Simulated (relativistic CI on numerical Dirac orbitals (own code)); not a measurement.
**Calculated levels, Ra LXXII**

Computed by Dirac-Coulomb-Breit CI, separate exchange-only KLI orbitals for each configuration, model QED, unscaled Slater integrals (own radial code, finite nucleus).

Configuration list (outside the closed core [Ne]): 3s²3p⁵, 3s²3p⁴3d, 3s3p⁶, 3s3p⁵3d, 3s3p⁴3d², 3p⁶3d, 3s²3p³3d4p, 3s²3p⁴4s, 3s3p⁴3d4s, 3p⁶4s, 3s²3p⁴4p, 3p⁶4p, 3s²3p⁴4d, 3s²3p⁴4f, 3s3p⁵4s, 3p⁵3d4p, 3s3p⁵4p, 3s3p⁵4d, 3s3p⁵4f, 3s²3p⁴5s, 3s²3p⁴5p, 3s²3p³4s4p, 3s²3p⁴5d, 3s²3p⁴5f, 3s²3p⁴5g, 3s3p⁴4s², 3s3p⁵5s, 3s3p⁵5p, 3s²3p³3d², 3s²3p²3d³, 3s3p³3d³, 3s²3p²3d²4s, 3s²3p²3d²4p, 3s²3p²3d²4d, 3p⁵3d², 3p⁴3d³, 3p⁴3d²4s, 3p⁴3d²4p, 3p⁴3d²4d, 3s²3p³3d4s, 3s3p³3d²4s, 3s²3p²3d4s², 3s²3p²3d4s4p, 3s²3p²3d4s4d, 3p⁵3d4s, 3p⁴3d4s², 3p⁴3d4s4p, 3p⁴3d4s4d, 3s²3p³4s², 3s3p³3d4s², 3s²3p²4s²4p, 3s²3p²4s²4d, 3s²3p³4p², 3s²3p²3d4p², 3s3p³3d4p², 3s²3p²4s4p², 3s²3p²4p³, 3s²3p²4p²4d. Double excitations out of closed p, d and f shells are left out; levels of such configurations are missing from the list, as are those of other unlisted configurations, and high levels can miss mixing partners. These lack a partner that the ground configuration has and come out too high: 3s²3p⁴4f, 3s3p⁵4p, 3s3p⁵4d, 3s3p⁵4f, 3s²3p⁴5s.

The lowest level is 3s²3p⁵ ²P°3/2, with 99 % of that term; Hund's rules for 3s²3p⁵ give ²P° with J = 3/2, in agreement.

```tsv
No.	Configuration	Term	J	E (10³ cm⁻¹)	%	Landé g	jj configuration (%)
1	3s²3p⁵	²P°	3/2	0.0	99	1.314	3p3/2^3 (99)
2	3s²3p⁴3d	²D	3/2	2384.9	34	1.163	3p3/2^2 3d3/2 (100)
3	3s²3p⁴3d	⁴D	5/2	2454.4	34	1.146	3p3/2^2 3d3/2 (98)
4	3s²3p⁴3d	⁴P	1/2	2462.1	52	1.768	3p3/2^2 3d3/2 (99)
5	3s²3p⁴3d	²F	7/2	2475.5	37	1.091	3p3/2^2 3d3/2 (100)
6	3s²3p⁴3d	²D	3/2	2681.7	64	0.824	3p3/2^2 3d3/2 (99)
7	3s²3p⁴3d	²F	7/2	3824.5	49	1.238	3p3/2^2 3d5/2 (100)
8	3s²3p⁴3d	⁴F	9/2	3841.4	67	1.242	3p3/2^2 3d5/2 (100)
9	3s²3p⁴3d	²P	1/2	3932.2	62	1.100	3p3/2^2 3d5/2 (99)
10	3s²3p⁴3d	²D	5/2	4141.0	56	1.197	3p3/2^2 3d5/2 (100)
11	3s²3p⁴3d	²P	3/2	4209.6	43	1.195	3p3/2^2 3d5/2 (99)
12	3s²3p⁴3d	²D	5/2	4250.0	61	1.187	3p3/2^2 3d5/2 (98)
13	3s²3p³3d²	⁴F°	3/2	4920.9	28	0.883	3p3/2 3d3/2^2 (99)
14	3s²3p³3d²	²F°	5/2	4989.1	23	0.971	3p3/2 3d3/2^2 (99)
15	3s²3p³3d²	⁴D°	1/2	4994.5	48	0.206	3p3/2 3d3/2^2 (99)
16	3s²3p³3d²	²G°	7/2	4999.8	26	1.022	3p3/2 3d3/2^2 (99)
17	3s²3p³3d²	²P°	3/2	5257.8	22	1.345	3p3/2 3d3/2^2 (98)
18	3s²3p³3d²	⁴G°	9/2	6329.4	33	1.164	3p3/2 3d3/2 3d5/2 (100)
19	3s²3p³3d²	²F°	7/2	6379.0	22	1.195	3p3/2 3d3/2 3d5/2 (99)
20	3s²3p³3d²	⁴D°	3/2	6489.9	34	1.090	3p3/2 3d3/2 3d5/2 (99)
21	3s²3p³3d²	⁴P°	1/2	6493.8	42	1.632	3p3/2 3d3/2 3d5/2 (99)
22	3s²3p³3d²	²F°	5/2	6496.4	25	1.105	3p3/2 3d3/2 3d5/2 (99)
23	3s²3p³3d²	⁴D°	5/2	6502.5	27	1.383	3p3/2 3d3/2 3d5/2 (99)
24	3s²3p³3d²	²H°	11/2	6509.8	40	1.130	3p3/2 3d3/2 3d5/2 (98)
25	3s²3p³3d²	²F°	7/2	6558.9	30	1.099	3p3/2 3d3/2 3d5/2 (99)
26	3s²3p⁵	²P°	1/2	6567.1	99	0.638	3p1/2 3p3/2^4 (99)
27	3s²3p³3d²	²G°	7/2	6681.4	23	1.109	3p3/2 3d3/2 3d5/2 (97)
28	3s²3p³3d²	²D°	5/2	6686.4	27	1.176	3p3/2 3d3/2 3d5/2 (98)
29	3s²3p³3d²	²P°	3/2	6723.1	24	1.278	3p3/2 3d3/2 3d5/2 (98)
30	3s²3p³3d²	²G°	9/2	6748.6	39	1.068	3p3/2 3d3/2 3d5/2 (100)
31	3s²3p³3d²	⁴F°	3/2	6812.8	25	1.073	3p3/2 3d3/2 3d5/2 (98)
32	3s²3p³3d²	²F°	5/2	6878.5	46	0.933	3p3/2 3d3/2 3d5/2 (99)
33	3s²3p³3d²	²P°	1/2	6905.6	48	0.668	3p3/2 3d3/2 3d5/2 (98)
34	3s²3p²3d³	⁴F	3/2	7622.0	33	0.739	3p1/2^2 3d3/2^3 (99)
35	3s²3p³3d²	⁴G°	11/2	7891.2	42	1.204	3p3/2 3d5/2^2 (98)
36	3s²3p³3d²	²D°	5/2	7974.7	29	1.209	3p3/2 3d5/2^2 (98)
37	3s²3p³3d²	²F°	7/2	8009.1	30	1.225	3p3/2 3d5/2^2 (99)
38	3s²3p³3d²	⁴F°	9/2	8040.2	41	1.205	3p3/2 3d5/2^2 (99)
39	3s²3p³3d²	²P°	1/2	8172.3	48	0.953	3p3/2 3d5/2^2 (98)
40	3s²3p³3d²	²F°	7/2	8330.5	33	1.168	3p3/2 3d5/2^2 (98)
41	3s²3p³3d²	²D°	5/2	8361.1	29	1.152	3p3/2 3d5/2^2 (99)
42	3s²3p³3d²	²P°	3/2	8367.5	32	1.279	3p3/2 3d5/2^2 (99)
43	3s²3p³3d²	²P°	3/2	8496.9	31	1.252	3p3/2 3d5/2^2 (97)
44	3s3p⁶	²S	1/2	8618.7	68	1.821	3s (68)
45	3s²3p⁴3d	⁴D	1/2	8841.2	75	0.331	3p1/2 3p3/2^3 3d3/2 (92)
46	3s²3p⁴3d	⁴F	3/2	8940.7	35	0.899	3p1/2 3p3/2^3 3d3/2 (98)
47	3s²3p⁴3d	⁴F	5/2	9009.9	51	0.971	3p1/2 3p3/2^3 3d3/2 (99)
48	3s²3p⁴3d	²G	7/2	9018.9	59	0.989	3p1/2 3p3/2^3 3d3/2 (99)
49	3s²3p²3d³	⁴F	5/2	9076.9	34	1.052	3p1/2^2 3d3/2^2 3d5/2 (99)
50	3s²3p²3d³	⁴P	3/2	9141.9	19	1.145	3p1/2^2 3d3/2^2 3d5/2 (99)
51	3s²3p²3d³	²H	9/2	9186.5	27	1.014	3p1/2^2 3d3/2^2 3d5/2 (99)
52	3s²3p²3d³	²G	7/2	9195.2	25	1.020	3p1/2^2 3d3/2^2 3d5/2 (99)
53	3s²3p²3d³	⁴P	1/2	9202.8	31	1.778	3p1/2^2 3d3/2^2 3d5/2 (99)
54	3s²3p⁴3d	²D	5/2	9342.7	43	1.106	3p1/2 3p3/2^3 3d3/2 (99)
55	3s²3p⁴3d	²P	3/2	9379.4	37	1.195	3p1/2 3p3/2^3 3d3/2 (98)
56	3s²3p²3d³	²D	5/2	9480.9	24	1.195	3p1/2^2 3d3/2^2 3d5/2 (99)
57	3s²3p⁴3d	²P	1/2	9481.6	32	1.701	3p1/2 3p3/2^3 3d3/2 (76)
58	3s²3p⁴3d	⁴D	7/2	10311.7	46	1.291	3p1/2 3p3/2^3 3d5/2 (99)
59	3s²3p⁴3d	²P	3/2	10410.6	49	1.290	3p1/2 3p3/2^3 3d5/2 (99)
60	3s²3p⁴3d	²G	9/2	10439.4	67	1.164	3p1/2 3p3/2^3 3d5/2 (99)
61	3s²3p⁴3d	²F	5/2	10450.6	46	1.116	3p1/2 3p3/2^3 3d5/2 (99)
62	3s²3p⁴3d	²D	5/2	10517.9	51	1.260	3p1/2 3p3/2^3 3d5/2 (99)
63	3s²3p⁴3d	²F	7/2	10598.6	74	1.136	3p1/2 3p3/2^3 3d5/2 (99)
64	3s²3p²3d³	⁴F	7/2	10626.2	24	1.131	3p1/2^2 3d3/2 3d5/2^2 (99)
65	3s²3p²3d³	⁴F	9/2	10682.2	22	1.121	3p1/2^2 3d3/2 3d5/2^2 (99)
66	3s²3p²3d³	⁴F	3/2	10744.9	22	1.083	3p1/2^2 3d3/2 3d5/2^2 (99)
67	3s²3p²3d³	²P	1/2	10776.4	27	1.550	3p1/2^2 3d3/2 3d5/2^2 (99)
68	3s²3p²3d³	⁴P	5/2	10779.8	21	1.327	3p1/2^2 3d3/2 3d5/2^2 (98)
69	3s²3p²3d³	²H	11/2	10785.7	37	1.074	3p1/2^2 3d3/2 3d5/2^2 (99)
70	3s3p⁵3d	⁴P°	1/2	10827.9	77	2.353	3s 3p3/2^3 3d3/2 (86)
```

Energies count from the lowest computed level; ° marks odd parity. Filled j subshells are mostly left out of the jj labels.

The mean weight of the leading LS term, summed over parents, in these 70 levels is 41 %, and that of the leading jj configuration (from the same eigenvectors) 98 %, so jj coupling describes them better and the LS labels are nominal.

At this charge energies of transitions that change n are usually good to better than 1 %, and those within a shell (Δn = 0) to a few per cent.

LS names give the leading component of a level, which can be under half, so a name can repeat, a term be missing and a line seem to break the LS rules.

The calculation behind this took 19 s on one thread of Intel Xeon Platinum 8175M (Skylake/Cascade Lake). The host was shared with other jobs.
